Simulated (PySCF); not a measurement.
Run record: EPR job, `CC1=CCCC[C@H]1[O]` [radical].

Computed with UKS B3LYP, pcH-1 on C H O, non-relativistic, mean-field spin-orbit, GIAO (PySCF 2.14.0). Geometry: GFN2-xTB. A driver script takes a list of jobs; this job's settings line and coordinates (Å) are shown.

Command:
```bash
OMP_NUM_THREADS=1 python probes_run.py task.json out
```

Input:
```
{"job": {"kind": "epr", "basis": "pcH-1"}, "charge": 0, "multiplicity": 2}
C      2.465447     0.286048    -0.210414
C      0.983534     0.219307    -0.076629
C      0.165875     1.270274    -0.050306
C     -1.320469     1.222560     0.047748
C     -1.869718    -0.184441    -0.155201
C     -1.006395    -1.189099     0.595766
C      0.388095    -1.208705    -0.047422
O      0.420724    -1.407477    -1.356821
H      2.794171     1.313541    -0.346721
H      2.943877    -0.131391     0.675921
H      2.781629    -0.302523    -1.069376
H      0.604042     2.261028    -0.014173
H     -1.753285     1.906043    -0.687835
H     -1.604327     1.606020     1.035556
H     -2.908976    -0.234534     0.172777
H     -1.824329    -0.442688    -1.214851
H     -0.916385    -0.924550     1.651088
H     -1.432597    -2.190406     0.516251
H      1.079282    -1.859756     0.527181
```

Give the output.

```
UKS, coarse grid
  cycle   1  E = -348.29218773  |g| = 6.92e-01
  cycle   2  E = -344.23795251  |g| = 2.28e+00
  cycle   3  E = -348.42141682  |g| = 3.94e-01
  cycle   4  E = -348.51453254  |g| = 2.04e-01
  cycle   5  E = -348.53408788  |g| = 9.81e-02
  cycle   6  E = -348.53653131  |g| = 7.47e-02
  cycle   7  E = -348.53876445  |g| = 4.44e-02
  cycle   8  E = -348.53981447  |g| = 9.12e-03
  cycle   9  E = -348.53985350  |g| = 3.31e-03
  cycle  10  E = -348.53986118  |g| = 9.14e-04
UKS, final grid
  cycle   1  E = -348.53984722  |g| = 8.99e-04
  cycle   2  E = -348.53984864  |g| = 1.26e-03
  cycle   3  E = -348.53984969  |g| = 4.38e-04
  cycle   4  E = -348.53985062  |g| = 3.95e-04
  cycle   5  E = -348.53985251  |g| = 2.05e-04
  cycle   6  E = -348.53985275  |g| = 9.11e-05
  cycle   7  E = -348.53985279  |g| = 8.82e-05
  cycle   8  E = -348.53985281  |g| = 2.81e-05
  cycle   9  E = -348.53985281  |g| = 1.28e-05
E = -348.53985281 Eh   <S^2> = 0.7570 (exact 0.7500)
g shifts (ppm)      1          2          3
  rmc          -282       -282       -282
  gc            -10         38         64
  oz_so          87       4306      23351
  total        -204       4062      23134
hyperfine (MHz)  atom isotope    a_iso     a_fc   dipolar eigenvalues
    0   13C      -2.31      -2.31     -1.18     -0.66      1.84
    1   13C      87.04      87.04    -23.40    -10.82     34.23
    2   13C      10.64      10.64    -14.03    -12.01     26.04
    3   13C      -3.23      -3.23     -0.98     -0.47      1.45
    4   13C      -0.84      -0.84     -0.70     -0.33      1.04
    5   13C      -0.89      -0.89     -1.65     -1.37      3.01
    6   13C     -27.90     -27.90     -8.09      1.54      6.55
    7   17O     -47.81     -47.81   -235.26    116.70    118.56
    8    1H       5.49       5.49     -2.05     -1.11      3.16
    9    1H      -6.31      -6.31     -2.13     -1.44      3.57
   10    1H      -0.99      -0.99     -3.82     -3.02      6.84
   11    1H       8.80       8.80     -7.02     -2.20      9.22
   12    1H      17.50      17.50     -2.00     -1.34      3.34
   13    1H      24.82      24.82     -1.92     -0.83      2.75
   14    1H       1.76       1.76     -1.48     -0.91      2.39
   15    1H       3.59       3.59     -4.31     -2.73      7.04
   16    1H       0.85       0.85     -2.20     -1.35      3.55
   17    1H       0.92       0.92     -3.20     -2.40      5.60
   18    1H      66.45      66.45     -6.20     -4.94     11.14
```

rmc, gc and oz_so are the mass-correction, gauge-correction and orbital-Zeeman/spin–orbit parts of the g shift along its three principal axes; a_iso is the isotropic hyperfine coupling and a_fc its Fermi-contact part. Atoms in this output count from 0.

How far is ⟨S²⟩ from the pure-spin value?

S = 0.5 gives S(S+1) = 0.75; the run has 0.7570, 0.0070 more.

Get g_iso from the total shifts.

Their mean is 8997 ppm; added to g_e = 2.002319 it gives 2.01132.

Main results: ⟨S²⟩ 0.757; g_iso 2.0113.

One conformer (not necessarily the lowest) at the GFN2-xTB geometry, without solvent, vibrations or thermal averaging.

Hardware: AMD EPYC 7B13, one thread (shared host). Cost: 85 s wall (grids of density and orbitals included), 1.1 GiB resident at most.
Labels such as C1 count atoms from 1, the log's own numbers from 0.
